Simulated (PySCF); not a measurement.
A GIAO shielding run with PySCF 2.14 (density fitting, non-relativistic, gas phase) on SMILES C=C[PH2+]C(C)(C)C, [C₆H₁₄P]+:

```
$ OMP_NUM_THREADS=1 python probes_run.py task.json out

{"job": {"kind": "nmr", "xc": "PBE0", "basis": "pcSseg-1"}, "charge": 1, "multiplicity": 1}
C      3.156657    -0.359513     0.020386
C      2.071609    -0.054898     0.739640
P      0.798719     1.023543     0.117894
C     -0.854234     0.245423    -0.087641
C     -0.704431    -0.894379    -1.097486
C     -1.794653     1.339006    -0.602159
C     -1.293460    -0.272106     1.285214
H      3.336306     0.039779    -0.983088
H      3.919178    -1.032281     0.425809
H      1.914898    -0.461566     1.744883
H      0.666846     2.143129     0.970678
H      1.243715     1.544341    -1.116699
H     -0.382410    -0.535403    -2.087132
H      0.000308    -1.666237    -0.753171
H     -1.685659    -1.376230    -1.226646
H     -1.903022     2.169246     0.112394
H     -1.474544     1.744299    -1.574431
H     -2.793404     0.898475    -0.745543
H     -1.348746     0.528641     2.039088
H     -2.303895    -0.697643     1.187708
H     -0.638350    -1.073235     1.659436
```

Hardware: 1 thread of an Arm Neoverse V2, shared host. The job also computes population analyses, field gradients.

(1) How large is the calculation?

(2) How long does it take, and how much memory does it need?

Results:

(1) 64 electrons, 196 basis functions and 1035 auxiliary functions.

(2) 34 s of wall time, with 13 SCF cycles and 4 response iterations; peak memory 0.96 GiB. Times on a shared host scatter by some tens of per cent.
